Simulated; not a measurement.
Start from `CCCCOC(C)(C)C` and change one atom or group to get `CC(C)(C)[O][Ge][Cl]`.

PBE0-D4/def2-TZVP geometries, multiplicity 1. Each molecule was computed in one conformer, which needn't be the lowest.

Scalar relativity is left out up to krypton.

| property | `CCCCOC(C)(C)C` |
| --- | --- |
| size of the dipole moment (PBE/def2-TZVPP) / D | 1.05 |
| LUMO energy (PBE0/def2-TZVPP) / eV | 1.08 |
| HOMO–LUMO gap (PBE/def2-TZVPP) / eV | 5.91 |
| HOMO energy (B3LYP/def2-TZVPP) / eV | -6.94 |
| size of the dipole moment (ωB97M-V/def2-TZVPP) / D | 1.14 |
| HOMO–LUMO gap (B3LYP/def2-TZVPP) / eV | 7.70 |

(1) Give the same properties after the change, and the shifts. (Estimate.)

Answers

(1) The calculation gave: 
```csv
property,`CC(C)(C)[O][Ge][Cl]`,shift
size of the dipole moment (PBE/def2-TZVPP) / D,1.69,0.64
LUMO energy (PBE0/def2-TZVPP) / eV,-2.14,-3.22
HOMO–LUMO gap (PBE/def2-TZVPP) / eV,3.71,-2.20
HOMO energy (B3LYP/def2-TZVPP) / eV,-7.55,-0.61
size of the dipole moment (ωB97M-V/def2-TZVPP) / D,1.65,0.51
HOMO–LUMO gap (B3LYP/def2-TZVPP) / eV,5.20,-2.50
```

With PBE0 the HOMO falls by 0.58 eV and the LUMO falls by 3.22 eV, so the gap narrows by about 2.64 eV. PBE moves the HOMO by -0.97 eV and ωB97M-V by -0.30 eV. Dipoles are sizes alone; their direction can turn.

B3LYP here is the variant with VWN-RPA as its local correlation; programs differ in this.

Positive LUMOs are unbound, so they and the gaps depend on the basis.

Wall times of runs on species here (16 to 27 atoms): PBE0-D4/def2-TZVPP single point (2 runs), 5.5 to 6.5 s each; B97M-V/def2-TZVPP single point (2 runs), 6.5 to 9 s each; wB97M-V/def2-TZVPP single point (2 runs), 6.5 to 9 s each; PBE0-D4/def2-TZVP relaxation (2 runs), 13 to 23 s each; PBE0-D4/def2-TZVP vibrational analysis, 2.3 min. They ran on one NVIDIA H100 GPU, with 4 threads of AMD EPYC 7R13. The hosts and some GPUs were shared, and the program was a development build.
